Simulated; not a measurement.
Lr1.25+, 101.75 electrons, occupied as [Rn] 5f14 6d0.75 7s1 (fractional occupations, a model configuration). Calculated with a radial shooting solver on a logarithmic mesh with Libxc functionals: scalar-relativistic Kohn-Sham, r2SCAN, spin-unpolarised, spherical densities, finite nucleus; meta-GGA in the generalised Kohn-Sham scheme; Fermi nuclear charge, rms radius 5.95 fm (estimated from 0.836 A^(1/3) + 0.57 fm).

Unscreened Slater integrals over Kohn-Sham orbitals (cm^-1).

| integral | value |
|---|---|
| F0(6d,6d) | 75664 |
| F2(6d,6d) | 38540 |
| F4(6d,6d) | 25040 |
| F0(6d,7s) | 66828 |
| G2(6d,7s) | 27771 |
| F0(6d,5f) | 97511 |
| F2(6d,5f) | 26238 |
| F4(6d,5f) | 12860 |
| G1(6d,5f) | 12588 |
| G3(6d,5f) | 9581.8 |
| G5(6d,5f) | 7248.3 |
| F0(6d,6p) | 92360 |
| F2(6d,6p) | 40191 |
| G1(6d,6p) | 42060 |
| G3(6d,6p) | 26013 |
| F0(7s,7s) | 61801 |
| F0(7s,5f) | 78610 |
| G3(7s,5f) | 3802.1 |
| F0(7s,6p) | 75637 |
| G1(7s,6p) | 8097.8 |
| F0(5f,5f) | 202930 |
| F2(5f,5f) | 100320 |
| F4(5f,5f) | 65546 |
| F6(5f,5f) | 48172 |
| F0(5f,6p) | 151940 |
| F2(5f,6p) | 63760 |
| G2(5f,6p) | 38648 |
| G4(5f,6p) | 28821 |
| F0(6p,6p) | 131710 |
| F2(6p,6p) | 71792 |

Derived for the open shells (J is the average intra-shell exchange parameter used in DFT+U). 6d: Racah B = F2/49 - 5 F4/441 = 502.6 cm^-1, C = 35 F4/441 = 1987 cm^-1, C/B = 3.95, F4/F2 = 0.650, J = (F2 + F4)/14 = 4541 cm^-1.

Timing: the run behind this took 0.14 s on one thread (processor not recorded).
